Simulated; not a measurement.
The numbers below are computed, except where a source is named.
All-electron atom: Lr5+ in [Rn] 5f12.

Code: a radial shooting solver on a logarithmic mesh with Libxc functionals. Model: Dirac Kohn-Sham, PBE, spin-unpolarised, spherical densities, finite nucleus; open shells fill j = l - 1/2 first; Fermi nuclear charge, rms radius 5.95 fm (estimated from 0.836 A^(1/3) + 0.57 fm).

Energy parts (hartree):
| part | energy |
|---|---|
| total | -37721.0342 |
| kinetic | 49646.3058 |
| electron-nucleus | -100370.4888 |
| Hartree | 13595.2343 |
| exchange-correlation | -592.0855 |

Orbitals (lengths in bohr, moments of r in powers of bohr; <r^-3> diverges for s and p1/2; r(90%) holds 90 % of the orbital's charge):
orbital	occ.	eigenvalue (hartree)	<r>	<r^-3>	r(90%)	<r^4>
1s1/2	2	-5634.239	0.01143	-	0.0215	1.047e-07
2s1/2	2	-1102.592	0.04704	-	0.0753	0.00001332
2p1/2	2	-1069.603	0.03733	-	0.0643	7.271e-06
2p3/2	4	-818.6093	0.04918	53700	0.0801	0.00001720
3s1/2	2	-289.7018	0.1234	-	0.183	0.0004737
3p1/2	2	-274.1020	0.1149	-	0.175	0.0003909
3p3/2	4	-214.5923	0.1361	14020	0.204	0.0007288
3d3/2	4	-190.0981	0.1165	2523	0.181	0.0004475
3d5/2	6	-178.9449	0.1225	1800	0.189	0.0005293
4s1/2	2	-80.17049	0.2656	-	0.381	0.009118
4p1/2	2	-72.79569	0.2620	-	0.380	0.008984
4p3/2	4	-56.42571	0.3018	3936	0.435	0.01551
4d3/2	4	-44.83015	0.2946	681.4	0.435	0.01526
4d5/2	6	-41.97762	0.3058	470.9	0.451	0.01757
4f5/2	6	-26.70209	0.2872	123.9	0.440	0.01573
4f7/2	8	-25.89569	0.2925	114.0	0.447	0.01680
5s1/2	2	-20.55883	0.5357	-	0.755	0.1437
5p1/2	2	-17.44171	0.5495	-	0.780	0.1631
5p3/2	4	-13.08228	0.6316	1042	0.896	0.2846
5d3/2	4	-8.51904	0.6836	157.0	0.990	0.4185
5d5/2	6	-7.87629	0.7106	106.3	1.03	0.4895
5f5/2	6	-2.75475	0.9166	17.25	1.42	1.782
5f7/2	6	-2.64731	0.9397	15.49	1.46	1.982
6s1/2	2	-4.77796	1.146	-	1.62	3.020
6p1/2	2	-3.78054	1.246	-	1.78	4.347
6p3/2	4	-2.99763	1.465	178.8	2.09	8.243

The highest occupied level is 5f7/2 at -72.037 eV. The density falls to 0.001 e/bohr^3 at r = 2.97 bohr. For comparison, the ionisation energy in NIST's Atomic Spectra Database is 80 eV (theoretical). In exact Kohn-Sham theory the highest level is minus the ionisation energy, but local and semilocal functionals leave it too shallow, through self-interaction and a potential that decays too fast; potentials with the right tail come closer. Summed over all electrons, <r^2> = 40.37 bohr^2, which gives a Langevin (diamagnetic) susceptibility term of -32 x 10^-6 cm^3/mol.

Beside tabulated values, note that spin-unpolarised runs miss the spin-polarisation part of the exchange energy of open shells.

Time and hardware: the run behind this took 0.25 s on one thread (processor not recorded).
